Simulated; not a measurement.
Reactions of H₈N₂Si₂ (`N[SiH2][SiH2]N`).

Calculated with an electronic-structure code (gas phase, PBE0-D4/def2-TZVP geometries, no zero-point term in ΔE). CBS: MP2 limit from def2 TZ/QZ plus the TZ coupled-cluster correction, frozen cores. This one scheme is used for every species. Functionals use def2-TZVPP. def2 core potentials past Kr. For Se, W outer-core shells are correlated without core-valence functions, which leaves a few kJ/mol of doubt a bond. Scalar relativity is left out up to krypton. Each species was taken in one conformer, which may not be the lowest.

| reaction | CCSD(T)/CBS(def2) (eV) |
| --- | --- |
| `N[SiH2][SiH2]N` + `N[SiH](F)S` → `N[SiH2][SiH2]S` + `N[SiH](N)F` | -0.27 |
| `N[SiH2][SiH2]N` + `OC(F)[SeH]` → `N[SiH2][SeH]` + `N[SiH2]C(O)F` | ? |
| `N[SiH2][SiH2]N` + `CC(Cl)[SiH2]N` → `N[SiH2][SiH](N)Cl` + `CC[SiH2]N` | -1.77 |
| `N[SiH2][SiH2]N` + `[CH3][W](=[O])(=[S])[Cl]` → `C[SiH2][SiH2]N` + `[NH2][W](=[O])(=[S])[Cl]` | ? |
| `N[SiH2][SiH2]N` + `CN[Si](F)(F)F` → `CN[SiH2][SiH2]N` + `N[Si](F)(F)F` | ? |
| `N[SiH2][SiH2]N` + `N=C(F)S` → `N=C(F)S[SiH2]N` + `N[SiH3]` | -0.82 |
| `N[SiH2][SiH2]N` + CH₄ → `C[SiH2][SiH2]N` + NH₃ | 0.49 |
| `N[SiH2][SiH2]N` + `[SiH3]S` → `N[SiH2]S[SiH3]` + `N[SiH3]` | -0.87 |
| `N[SiH2][SiH2]N` + H₂S → `N[SiH2][SiH2]S` + NH₃ | -0.21 |

Question: Fill in the missing values. (Estimate.)

Answer: The calculation gave: `N[SiH2][SiH2]N` + `OC(F)[SeH]` → `N[SiH2][SeH]` + `N[SiH2]C(O)F`: -1.15 eV; `N[SiH2][SiH2]N` + `[CH3][W](=[O])(=[S])[Cl]` → `C[SiH2][SiH2]N` + `[NH2][W](=[O])(=[S])[Cl]`: -0.46 eV; `N[SiH2][SiH2]N` + `CN[Si](F)(F)F` → `CN[SiH2][SiH2]N` + `N[Si](F)(F)F`: +0.01 eV.

Largest T1 diagnostic: 0.023, for `[CH3][W](=[O])(=[S])[Cl]`.

Wall times of runs on species here (3 to 15 atoms): PBE0-D4/def2-TZVPP single point (24 runs), 0.25 to 12 s each on 2 to 4 threads, plus one NVIDIA H100 GPU for one of the runs; PBE0-D4/def2-TZVP vibrational analysis (20 runs), 1.7 s to 6.3 min each on 2 to 4 threads. They ran on various AMD EPYC, Arm Neoverse and Intel Xeon processors (where recorded). Some hosts and some GPUs were shared, so the times are rough. The program was a development build.
